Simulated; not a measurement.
Starting geometry of a relaxation: SiH5, start shape: square pyramidal.

```xyz
6

Si     0.0000     0.0000    -0.0394
H      0.0000     0.0000     1.3640
H      1.3727     0.0000    -0.3311
H      0.0000     1.3727    -0.3311
H     -1.3727     0.0000    -0.3311
H      0.0000    -1.3727    -0.3311
```
Charge 0, spin multiplicity 2.

### Question
Where does a relaxation with frozen-core CCSD(T)/def2-TZVP, unrestricted take it?

### Answer
After 5 energy evaluations the energy has fallen by 21.0 kcal/mol and the intended bonds are there, in a shape that is distorted square pyramidal. The end point (C4v): saddle of order 3, 366i, 357i, 357i cm⁻¹. The lowest imaginary mode moves mainly H4, H3, H6, H5. The symmetry of the start probably held the run here.
Followed downhill from there, the structure relaxes by a further 1.25 kcal/mol and now the bonds are those of the previous point, in a shape that is trigonal bipyramidal (now against before: H–Si 1.50/1.60 against 1.48/1.55 Å; sorted bond angles differing by up to 36°). The end point (D3h): first-order saddle, 692i cm⁻¹. The lowest imaginary mode moves mainly H4, H6, H2.
Displaced along the imaginary mode, the structure relaxes by a further 13.9 kcal/mol and now it ends as separated H4Si + H (closest contact H4···H5 3.9 Å), SMILES [H].[SiH4]. No longer counted as bonds: Si1–H5 (1.60 → 4.15 Å). The end point (C3v): shallow minimum of a very loose contact (lowest mode 32 cm⁻¹).

Final geometry:
```xyz
6

Si     0.5057     0.0000     0.0002
H      0.0119     0.0000     1.3960
H      1.9863     0.0000     0.0005
H      0.0123     1.2089    -0.6979
H     -3.6490     0.0000    -0.0008
H      0.0123    -1.2089    -0.6979
```

At the end point <S²> of the reference = 0.75. At the end point: Which piece holds the spin is not read from the run. At the end point: Distances between the pieces and their soft modes are only loosely converged. Bonds are judged by distance (1.2 times the sum of covalent radii, 1.32 for bridging hydrogen, 1.5 where pieces are held stiffly; atoms across a flat four-ring of two O, N, S or halogen bridges, and doubly bridged s-block atoms, are not joined).

The first relaxation and Hessian took roughly 4 core-minutes.
